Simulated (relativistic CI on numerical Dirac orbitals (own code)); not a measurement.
**Level scheme of Lr56+**

Method of calculation: Dirac-Coulomb-Breit CI, KLI orbitals optimised for each configuration, model QED (radiative potential, 1s self-energy scaled to tabulated hydrogen-like ionisation energies), unscaled Slater integrals (own radial code, finite nucleus).

Configurations in the expansion (outside the closed core [Ar] 3d10): 4s2 4p6 4d10 4f, 4s2 4p6 4d9 4f2, 4s2 4p5 4d10 4f2, 4s2 4p6 4d10 5s, 4s2 4p4 4d10 4f3, 4s2 4p6 4d10 5p, 4s 4p6 4d10 4f2, 4s2 4p6 4d9 4f 5s, 4s2 4p6 4d8 4f2 5s, 4s2 4p6 4d10 5d, 4s2 4p6 4d9 5s2, 4s2 4p6 4d9 4f 5p, 4s2 4p6 4d10 5f, 4p6 4d10 4f3, 4s2 4p6 4d9 5s 5p, 4s2 4p6 4d10 5g. Levels of other configurations are missing.

| No. | Configuration | Term | J | E (Ry) | % | Lifetime (s) | jj configuration (%) |
| --- | --- | --- | --- | --- | --- | --- | --- |
| 41 | 4s2 4p6 4d9 4f2 | 2P | 1/2 | 29.0721 | 44 | 3.54e-06 | 4d5/2^5 4f5/2 4f7/2 (91) |
| 42 | 4s2 4p6 4d9 4f2 | 2P | 3/2 | 29.1083 | 32 | 5.04e-09 | 4d5/2^5 4f5/2 4f7/2 (97) |
| 43 | 4s2 4p6 4d9 4f2 | 2F | 5/2 | 29.2005 | 39 | 4.85e-10 | 4d5/2^5 4f5/2 4f7/2 (98) |
| 44 | 4s2 4p6 4d9 4f2 | 4G | 5/2 | 29.2667 | 39 | 1.08e-12 | 4d5/2^5 4f5/2 4f7/2 (76) |
| 45 | 4s2 4p6 4d9 4f2 | 4K | 17/2 | 29.4436 | 70 | 3.98e-06 | 4d5/2^5 4f7/2^2 (96) |
| 46 | 4s2 4p6 4d9 4f2 | 2F | 7/2 | 29.6552 | 56 | 1.45e-10 | 4d5/2^5 4f7/2^2 (97) |
| 47 | 4s2 4p6 4d9 4f2 | 4H | 13/2 | 29.8018 | 53 | 3.51e-06 | 4d5/2^5 4f7/2^2 (95) |
| 48 | 4s2 4p6 4d9 4f2 | 2H | 11/2 | 29.8752 | 50 | 2.07e-06 | 4d5/2^5 4f7/2^2 (98) |
| 49 | 4s2 4p6 4d9 4f2 | 2D | 3/2 | 29.9068 | 34 | 8.09e-13 | 4d5/2^5 4f5/2 4f7/2 (65) |
| 50 | 4s2 4p6 4d9 4f2 | 2G | 7/2 | 29.9384 | 50 | 5.92e-13 | 4d5/2^5 4f5/2 4f7/2 (73) |
| 51 | 4s2 4p6 4d9 4f2 | 2G | 9/2 | 30.0595 | 52 | 8.92e-12 | 4d5/2^5 4f7/2^2 (97) |
| 52 | 4s2 4p6 4d9 4f2 | 4I | 15/2 | 30.1299 | 47 | 3.49e-06 | 4d5/2^5 4f7/2^2 (90) |
| 53 | 4s2 4p6 4d9 4f2 | 2H | 11/2 | 30.2102 | 46 | 2.20e-06 | 4d5/2^5 4f7/2^2 (92) |
| 54 | 4s2 4p6 4d9 4f2 | 2P | 3/2 | 30.2360 | 44 | 8.51e-12 | 4d5/2^5 4f7/2^2 (89) |
| 55 | 4s2 4p6 4d9 4f2 | 2D | 5/2 | 30.2895 | 46 | 9.48e-11 | 4d5/2^5 4f7/2^2 (96) |
| 56 | 4s2 4p6 4d9 4f2 | 4H | 13/2 | 30.8303 | 44 | 2.56e-06 | 4d5/2^5 4f7/2^2 (94) |
| 57 | 4s2 4p6 4d9 4f2 | 2F | 7/2 | 30.9463 | 50 | 1.87e-10 | 4d5/2^5 4f7/2^2 (97) |
| 58 | 4s2 4p6 4d9 4f2 | 2G | 9/2 | 30.9832 | 44 | 1.21e-11 | 4d5/2^5 4f7/2^2 (97) |
| 59 | 4s2 4p6 4d9 4f2 | 2P | 1/2 | 31.2543 | 55 | 2.45e-06 | 4d5/2^5 4f7/2^2 (96) |
| 60 | 4s2 4p6 4d9 4f2 | 2P | 3/2 | 31.3679 | 41 | 6.83e-10 | 4d5/2^5 4f7/2^2 (96) |
| 61 | 4s2 4p6 4d9 4f2 | 2H | 9/2 | 31.3973 | 33 | 1.33e-12 | 4d5/2^5 4f7/2^2 (83) |
| 62 | 4s2 4p6 4d9 4f2 | 4F | 7/2 | 31.6537 | 26 | 8.40e-13 | 4d5/2^5 4f7/2^2 (70) |
| 63 | 4s2 4p6 4d9 4f2 | 4P | 5/2 | 31.9086 | 31 | 1.03e-12 | 4d5/2^5 4f7/2^2 (79) |
| 64 | 4s2 4p6 4d9 4f2 | 2D | 5/2 | 32.1487 | 66 | 4.03e-12 | 4d5/2^5 4f7/2^2 (92) |
| 65 | 4s2 4p6 4d9 4f2 | 4K | 11/2 | 32.2996 | 64 | 1.47e-07 | 4d3/2^3 4d5/2^6 4f5/2^2 (99) |
| 66 | 4s2 4p6 4d9 4f2 | 2F | 5/2 | 32.7201 | 50 | 9.07e-11 | 4d3/2^3 4d5/2^6 4f5/2^2 (98) |
| 67 | 4s2 4p6 4d9 4f2 | 4I | 9/2 | 32.8755 | 47 | 8.97e-11 | 4d3/2^3 4d5/2^6 4f5/2^2 (99) |
| 68 | 4s2 4p6 4d9 4f2 | 4H | 7/2 | 33.2099 | 52 | 1.82e-12 | 4d3/2^3 4d5/2^6 4f5/2^2 (94) |
| 69 | 4s2 4p6 4d9 4f2 | 2P | 1/2 | 33.3398 | 58 | 1.37e-07 | 4d3/2^3 4d5/2^6 4f5/2^2 (94) |
| 70 | 4s2 4p6 4d9 4f2 | 2F | 7/2 | 34.3623 | 26 | 4.43e-12 | 4d3/2^3 4d5/2^6 4f5/2 4f7/2 (95) |
| 71 | 4s2 4p6 4d9 4f2 | 2D | 3/2 | 34.4440 | 38 | 4.76e-11 | 4d3/2^3 4d5/2^6 4f5/2^2 (62) |
| 72 | 4s2 4p6 4d9 4f2 | 4K | 13/2 | 34.4531 | 56 | 1.33e-07 | 4d3/2^3 4d5/2^6 4f5/2 4f7/2 (99) |
| 73 | 4s2 4p6 4d9 4f2 | 4F | 5/2 | 34.4784 | 31 | 2.40e-11 | 4d3/2^3 4d5/2^6 4f5/2 4f7/2 (98) |
| 74 | 4s2 4p6 4d9 4f2 | 4H | 9/2 | 34.5388 | 44 | 3.76e-10 | 4d3/2^3 4d5/2^6 4f5/2 4f7/2 (99) |
| 75 | 4s2 4p6 4d9 4f2 | 2I | 11/2 | 34.7438 | 35 | 1.37e-07 | 4d3/2^3 4d5/2^6 4f5/2 4f7/2 (98) |
| 76 | 4s2 4p6 4d9 4f2 | 4F | 3/2 | 34.8029 | 44 | 1.61e-10 | 4d3/2^3 4d5/2^6 4f5/2 4f7/2 (64) |
| 77 | 4s2 4p6 4d9 4f2 | 4G | 7/2 | 34.8683 | 40 | 1.07e-12 | 4d3/2^3 4d5/2^6 4f5/2 4f7/2 (85) |
| 78 | 4s2 4p6 4d9 4f2 | 2H | 11/2 | 35.0003 | 34 | 1.29e-07 | 4d3/2^3 4d5/2^6 4f5/2 4f7/2 (99) |
| 79 | 4s2 4p6 4d9 4f2 | 2H | 9/2 | 35.0036 | 34 | 4.53e-11 | 4d3/2^3 4d5/2^6 4f5/2 4f7/2 (99) |
| 80 | 4s2 4p6 4d9 4f2 | 2L | 15/2 | 35.0428 | 59 | 1.38e-07 | 4d3/2^3 4d5/2^6 4f5/2 4f7/2 (97) |
| 81 | 4s2 4p6 4d9 4f2 | 4D | 1/2 | 35.0502 | 72 | 1.56e-07 | 4d3/2^3 4d5/2^6 4f5/2 4f7/2 (94) |
| 82 | 4s2 4p6 4d9 4f2 | 2G | 7/2 | 35.1284 | 68 | 1.82e-13 | 4d3/2^3 4d5/2^6 4f5/2^2 (66) |
| 83 | 4s2 4p6 4d9 4f2 | 2D | 5/2 | 35.2811 | 38 | 2.05e-11 | 4d3/2^3 4d5/2^6 4f5/2 4f7/2 (98) |
| 84 | 4s2 4p6 4d9 4f2 | 4H | 9/2 | 35.3836 | 51 | 4.75e-11 | 4d3/2^3 4d5/2^6 4f5/2 4f7/2 (98) |
| 85 | 4s2 4p6 4d9 4f2 | 2P | 3/2 | 35.4416 | 27 | 1.98e-11 | 4d3/2^3 4d5/2^6 4f5/2 4f7/2 (97) |
| 86 | 4s2 4p6 4d9 4f2 | 2I | 11/2 | 35.8471 | 35 | 1.33e-07 | 4d3/2^3 4d5/2^6 4f5/2 4f7/2 (88) |
| 87 | 4s2 4p6 4d9 4f2 | 2G | 7/2 | 35.9411 | 31 | 8.37e-11 | 4d3/2^3 4d5/2^6 4f5/2 4f7/2 (95) |
| 88 | 4s2 4p6 4d9 4f2 | 2K | 13/2 | 36.1136 | 41 | 1.28e-07 | 4d3/2^3 4d5/2^6 4f5/2 4f7/2 (93) |
| 89 | 4s2 4p6 4d9 4f2 | 4F | 5/2 | 36.2082 | 53 | 2.48e-10 | 4d3/2^3 4d5/2^6 4f5/2 4f7/2 (97) |
| 90 | 4s2 4p6 4d9 4f2 | 4P | 1/2 | 36.3637 | 47 | 1.27e-07 | 4d3/2^3 4d5/2^6 4f5/2 4f7/2 (99) |
| 91 | 4s2 4p6 4d9 4f2 | 2P | 3/2 | 36.3955 | 36 | 9.34e-12 | 4d3/2^3 4d5/2^6 4f5/2 4f7/2 (95) |
| 92 | 4s2 4p6 4d9 4f2 | 4F | 9/2 | 36.3980 | 44 | 1.55e-11 | 4d3/2^3 4d5/2^6 4f7/2^2 (97) |
| 93 | 4s2 4p6 4d9 4f2 | 2D | 3/2 | 36.7110 | 82 | 8.51e-14 | 4d3/2^3 4d5/2^6 4f5/2^2 (75) |
| 94 | 4s2 4p6 4d9 4f2 | 2F | 5/2 | 36.8273 | 30 | 6.19e-13 | 4d3/2^3 4d5/2^6 4f7/2^2 (85) |
| 95 | 4s2 4p6 4d9 4f2 | 2G | 7/2 | 36.8427 | 29 | 6.34e-11 | 4d3/2^3 4d5/2^6 4f7/2^2 (99) |
| 96 | 4s2 4p6 4d9 4f2 | 2K | 15/2 | 36.8849 | 46 | 1.23e-07 | 4d3/2^3 4d5/2^6 4f7/2^2 (97) |
| 97 | 4s2 4p6 4d9 4f2 | 2F | 5/2 | 36.9968 | 81 | 8.10e-14 | 4d3/2^3 4d5/2^6 4f5/2^2 (70) |
| 98 | 4s2 4p6 4d9 4f2 | 2H | 11/2 | 37.0363 | 42 | 1.25e-07 | 4d3/2^3 4d5/2^6 4f7/2^2 (93) |
| 99 | 4s2 4p6 4d9 4f2 | 2G | 9/2 | 37.3149 | 35 | 7.65e-11 | 4d3/2^3 4d5/2^6 4f7/2^2 (99) |
| 100 | 4s2 4p6 4d9 4f2 | 2I | 13/2 | 37.4481 | 35 | 1.27e-07 | 4d3/2^3 4d5/2^6 4f7/2^2 (92) |
| 101 | 4s2 4p6 4d9 4f2 | 2D | 3/2 | 37.5199 | 42 | 4.80e-12 | 4d3/2^3 4d5/2^6 4f7/2^2 (93) |
| 102 | 4s2 4p6 4d9 4f2 | 2H | 11/2 | 37.5210 | 37 | 1.29e-07 | 4d3/2^3 4d5/2^6 4f7/2^2 (93) |
| 103 | 4s2 4p6 4d9 4f2 | 2F | 5/2 | 37.7796 | 34 | 3.41e-11 | 4d3/2^3 4d5/2^6 4f7/2^2 (99) |
| 104 | 4s2 4p6 4d9 4f2 | 2G | 7/2 | 38.1199 | 39 | 8.22e-11 | 4d3/2^3 4d5/2^6 4f7/2^2 (98) |
| 105 | 4s2 4p6 4d9 4f2 | 2G | 9/2 | 38.1517 | 84 | 1.15e-13 | 4d3/2^3 4d5/2^6 4f5/2 4f7/2 (87) |
| 106 | 4s2 4p6 4d9 4f2 | 2P | 1/2 | 38.2360 | 37 | 1.27e-07 | 4d3/2^3 4d5/2^6 4f7/2^2 (100) |
| 107 | 4s2 4p6 4d9 4f2 | 2F | 7/2 | 38.7938 | 83 | 7.61e-14 | 4d3/2^3 4d5/2^6 4f5/2 4f7/2 (75) |
| 108 | 4s2 4p6 4d9 4f2 | 2D | 5/2 | 38.9236 | 82 | 8.06e-14 | 4d3/2^3 4d5/2^6 4f5/2 4f7/2 (79) |
| 109 | 4s2 4p6 4d9 4f2 | 2D | 3/2 | 39.1650 | 71 | 2.38e-11 | 4d3/2^3 4d5/2^6 4f7/2^2 (97) |
| 110 | 4s2 4p6 4d10 5s | 2S | 1/2 | 47.3859 | 99 |  | 5s (99) |

Energies count from the lowest computed level; lifetimes are radiative, by E1, M1, E2, M2 decay to levels of this space only. Filled j subshells are mostly left out of the jj labels.

The mean weight of the leading LS term, summed over parents, in these 70 levels is 48 %, and that of the leading jj configuration (from the same eigenvectors) 91 %, so jj coupling describes them better and the LS labels are nominal.

At this charge energies of transitions that change n are usually good to better than 1 %, and those within a shell (Δn = 0) to a few per cent.

LS names give the leading component of a level, which can be under half, so a name can repeat, a term be missing and a line seem to break the LS rules.

Run time: the calculation behind this needed 1.2 s (wall time) on one thread (processor not recorded).
